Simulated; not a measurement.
Two structures of CH₇BO₂, singlet, reached by relaxing down either side of one saddle point (PBE0-D4/def2-TZVP). Energies are electronic, without zero-point energy. Computed with an electronic-structure code (basis: def2-TZVPP and def2-QZVPP); correlated methods freeze the cores. Extrapolation: Hartree–Fock as exp(−7.88 √X), correlation as X^−2.97. First:

B1  (1.254, 0.380, -1.039)
H2  (1.850, -0.638, -1.250)
O3  (0.228, 0.707, -1.858)
O4  (1.581, 1.213, -0.009)
H5  (-0.809, -1.582, 0.556)
C6  (-1.409, -0.818, 1.052)
H7  (-0.191, 1.536, -1.605)
H8  (2.321, 0.897, 0.511)
H9  (-2.166, -0.454, 0.358)
H10  (-0.768, 0.008, 1.357)
H11  (-1.893, -1.248, 1.928)
(Å)

Second:

B1  (0.091, 0.776, -0.173)
H2  (1.503, -3.179, 0.163)
O3  (0.048, 2.098, -0.536)
O4  (1.288, 0.139, -0.309)
H5  (1.507, -2.440, 0.049)
C6  (-1.154, -0.011, 0.371)
H7  (-0.816, 2.497, -0.420)
H8  (1.968, 0.725, -0.656)
H9  (-1.943, -0.062, -0.387)
H10  (-1.592, 0.488, 1.242)
H11  (-0.901, -1.031, 0.658)
(Å)

Task: Which bonds change from the first to the second?

Result: BH₃O₂ ([OH][BH][OH]) + CH₄ → CH₅BO₂ ([CH3][B]([OH])[OH]) + H₂; bonds formed: B1–C6, H2–H5; bonds broken: B1–H2, H5–C6.

Task: Give the saddle point's structure and its height above each. (Judge from chemistry; the value comes from the calculation.)

Result: By the calculation: 263.6 kJ/mol above the first and 241.5 kJ/mol above the second (CCSD(T) at an estimated basis limit (MP2 extrapolated from triple and quadruple zeta, plus CCSD(T) − MP2 in triple zeta)).
```xyz
11
angstrom
B 0.4648 0.0609 -0.3117
H 0.9191 -1.1446 -0.6899
O 0.1087 0.6645 -1.5330
O 1.3325 0.6521 0.6263
H 0.0450 -1.1310 -0.0942
C -0.9649 -0.4078 0.6331
H -0.2764 1.5320 -1.3899
H 2.1601 0.9110 0.2171
H -1.8207 -0.7525 0.0532
H -1.1366 0.6227 0.9532
H -0.8317 -1.0071 1.5358
```

The T1 diagnostic stays at or below 0.012. The start structure is not quite a true minimum (one mode of 38i cm⁻¹).

Labels in which every atom is bracketed show which atoms are joined, not bond orders.

For scale, one of the runs: CCSD(T)/def2-TZVPP, 222 basis functions, launched by `dft run in.yaml --threads 4 --pin off --events-out ev --progress --plain --max-ram 9574MiB`. The run took 72 s on 4 CPU threads of an Arm Neoverse V1 (shared host), with 3.8 GiB of host memory at its peak.
